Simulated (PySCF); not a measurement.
[Er(Cp)2]+: one run

[Er(Cp)2]+ (singlet in the valence; each metal's 4f electrons, 11 of them, lie in its core potential, out of spins and levels). PySCF 2.14.0, RKS PBE, Er lcecp-1-SVP with ECP57, C def2-SVP, H def2-SVP; non-relativistic Hamiltonian with scalar-relativistic core potentials where named; density fitting; no spin-orbit coupling. The geometry is an unrelaxed template.

```python
mol = gto.M(atom='''
Er     0.00000     0.00000     0.00000
C      0.00000     1.21000     2.23610
C     -1.15080     0.37390     2.23610
C     -0.71120    -0.97890     2.23610
C      0.71120    -0.97890     2.23610
C      1.15080     0.37390     2.23610
H      0.00000     2.30000     2.28610
H     -2.18740     0.71070     2.28610
H     -1.35190    -1.86070     2.28610
H      1.35190    -1.86070     2.28610
H      2.18740     0.71070     2.28610
C      0.00000    -1.21000    -2.23610
C     -1.15080    -0.37390    -2.23610
C     -0.71120     0.97890    -2.23610
C      0.71120     0.97890    -2.23610
C      1.15080    -0.37390    -2.23610
H      0.00000    -2.30000    -2.28610
H     -2.18740    -0.71070    -2.28610
H     -1.35190     1.86070    -2.28610
H      1.35190     1.86070    -2.28610
H      2.18740    -0.71070    -2.28610''',
    basis={'Er': 'lcecp-1-SVP', 'C': 'def2-SVP', 'H': 'def2-SVP'},
    ecp={'Er': 'lcecp-1-SVP'},
    charge=1, spin=0)
mf = dft.RKS(mol, xc='PBE')
mf.grids.atom_grid = (50, 194)  # f atoms: unpruned, at least (60, 302)
mf = mf.density_fit()  # fitting sets: Er AutoAux, C def2-universal-JKFIT, H def2-universal-JKFIT
mf.conv_tol = 1e-08; mf.max_cycle = 55
mf.kernel(dm0)  # dm0: free metal ions and neutral atoms
```

Run from Python with OMP_NUM_THREADS=4; the lines above give its settings. Where DIIS fails, smearing, a level shift and second-order steps follow.
It took 10 s on 4 threads of Arm Neoverse V2, on a shared host, peak memory 1.4 GiB.

(1) Where do the frontier levels lie, over both spins?

(2) What are the Mulliken charges and spins?

An lcecp potential fixes the number of 4f electrons, so in runs with it no electron can move into or out of that shell.

## Answers

(1) HOMO -10.08 eV, LUMO -7.09 eV. The 4f levels lie in the core potential and are missing.

(2) 
```tsv
atom	charge (e)	spin (e)
Er1	0.862	0.000
C2	-0.068	0.000
C3	-0.068	0.000
C4	-0.068	0.000
C5	-0.068	0.000
C6	-0.068	0.000
H7	0.082	0.000
H8	0.082	0.000
H9	0.082	0.000
H10	0.082	0.000
H11	0.082	0.000
C12	-0.068	0.000
C13	-0.068	0.000
C14	-0.068	0.000
C15	-0.068	0.000
C16	-0.068	0.000
H17	0.082	0.000
H18	0.082	0.000
H19	0.082	0.000
H20	0.082	0.000
H21	0.082	0.000
```
The spin of the 4f electrons in the core isn't counted.
